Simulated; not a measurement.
Problem. Charge is removed step by step from the 4f level of the nobelium ion No37+, starting from [Kr] 4d10 4f14 5s2 5p3. Level of theory: scalar-relativistic Kohn-Sham, r2SCAN, spin-unpolarised, spherical densities, finite nucleus; meta-GGA in the generalised Kohn-Sham scheme; Fermi nuclear charge, rms radius 5.9 fm (estimated from 0.836 A^(1/3) + 0.57 fm) (a radial shooting solver on a logarithmic mesh with Libxc functionals). At the starting occupation the eigenvalue is -1796.0 eV. Estimate the energy to remove one whole electron from this level, the eigenvalue at the end, and how far E(n) bends from a straight line.

Solution. Delta-SCF 1832.2 eV; final eigenvalue -1870.7 eV; the deviation from the straight line is -9.321 eV at 0.5 electron removed, the largest on the grid computed. Slater's transition state (half an electron removed) gives 1833.2 eV. Integrating minus the eigenvalue over the occupation (Janak's theorem) gives 1833.3 eV. In this scalar-relativistic scheme the density is built from large components alone, so the theorem holds only approximately. The mean slope of the eigenvalue, de/dn, is 74.6 eV per electron.

Run times: 9 timed runs behind this needed 0.12 to 0.13 s of wall time each (median 0.13 s), on one thread (processor not recorded).
